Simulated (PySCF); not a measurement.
PySCF was given this input:
```python
from pyscf import gto, scf, ci

mol = gto.Mole()
mol.atom = '''
    C     2.290173   -0.982544    1.328079
    Si    1.258017   -0.035864    0.051350
    C     2.449701    0.824145   -1.145291
    Si   -1.142598    0.038370   -0.044372
    C    -1.642585   -1.411697   -1.173861
    C    -1.738430   -0.173547    1.752047
    C    -1.580018    1.742668   -0.772886
    H     1.688313   -1.360346    2.152025
    H     2.784413   -1.839241    0.871373
    H     3.072167   -0.355053    1.754698
    H     3.209607    0.136718   -1.516061
    H     1.940078    1.245948   -2.009151
    H     2.974433    1.641262   -0.651595
    H    -1.320151   -2.370873   -0.777940
    H    -2.723975   -1.456072   -1.273463
    H    -1.234792   -1.312022   -2.176089
    H    -1.362185    0.608922    2.405497
    H    -1.441057   -1.130178    2.172602
    H    -2.823460   -0.131097    1.797074
    H    -1.182401    1.875443   -1.775193
    H    -2.658514    1.857888   -0.841690
    H    -1.211385    2.559457   -0.158301
'''
mol.basis = '6-31g'
mol.charge = 1
mol.spin = 0
mol.verbose = 4
mol.build()

mf = scf.RHF(mol)
mf.kernel()

myci = ci.CISD(mf)
myci.kernel()
print('E(CISD) = %.10f' % myci.e_tot)
```

Task: What is the computed SCF-reference Mulliken (on the basis functions themselves) charges in atom order (CISD/6-31G run with PySCF)?

Result: C1 -0.94, Si2 1.07, C3 -0.94, Si4 1.07, C5 -0.89, C6 -0.89, C7 -0.89, H8 0.23, H9 0.25, H10 0.25, H11 0.25, H12 0.23, H13 0.25, H14 0.20, H15 0.24, H16 0.20, H17 0.20, H18 0.20, H19 0.23, H20 0.20, H21 0.23, H22 0.20

Task: Give the number of basis functions at the level CISD/6-31G.

Result: 101

Task: What is the computed nuclear repulsion energy (CISD/6-31G)?

Result: 445.9607 Eh

Task: What total energy does CISD/6-31G give?

Result: -776.093988 Ha
